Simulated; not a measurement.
The rutherfordium ion Rf2+, configuration [Rn] 5f14 7s2.

Calculated with a radial shooting solver on a logarithmic mesh with Libxc functionals: scalar-relativistic Kohn-Sham, BLYP, spin-polarised, spherical densities, finite nucleus; Fermi nuclear charge, rms radius 5.95 fm (estimated from 0.836 A^(1/3) + 0.57 fm).

Energy parts (eV):
total: -1046594.73
kinetic: 1309013.99
electron-nucleus: -2719351.67
Hartree: 379891.03
exchange-correlation: -16148.09

Orbitals (lengths in bohr, moments of r in powers of bohr; <r^-3> diverges for s and p1/2; r(max) is where P^2 peaks):
\begin{tabular}{lrrrr}
orbital & occ. & eigenvalue (eV) & r(max) & <r^-3> \\ \hline
1s & 2 & -157675.6 & 0.006353 & - \\
2s & 2 & -31000.47 & 0.03947 & - \\
2p & 6 & -24433.45 & 0.03521 & 81680 \\
3s & 2 & -8137.192 & 0.1129 & - \\
3p & 6 & -6362.508 & 0.1190 & 20820 \\
3d & 10 & -5108.496 & 0.09803 & 2028 \\
4s & 2 & -2230.607 & 0.2503 & - \\
4p & 6 & -1654.174 & 0.2739 & 5831 \\
4d & 10 & -1176.258 & 0.2764 & 529.8 \\
4f & 14 & -705.5866 & 0.2349 & 123.3 \\
5s & 2 & -542.3081 & 0.5050 & - \\
5p & 6 & -355.0122 & 0.5694 & 1559 \\
5d & 10 & -188.0224 & 0.6317 & 120.5 \\
5f & 14 & -36.0238 & 0.7415 & 16.41 \\
6s & 2 & -95.7923 & 1.046 & - \\
6p & 6 & -51.7149 & 1.278 & 245.3 \\
7s & 2 & -20.3098 & 2.537 & - \\
\end{tabular}

The highest occupied level is 7s at -20.310 eV. For comparison, the ionisation energy in NIST's Atomic Spectra Database is 23.84 eV (theoretical). In exact Kohn-Sham theory the highest level is minus the ionisation energy, but local and semilocal functionals leave it too shallow, through self-interaction and a potential that decays too fast; potentials with the right tail come closer. The density falls to 0.001 e/bohr^3 at r = 4.25 bohr.

Beside tabulated values, note that scalar-relativistic runs lack spin-orbit coupling.

Time and hardware: the calculation behind this took 0.33 s (wall time) on one thread (processor not recorded).
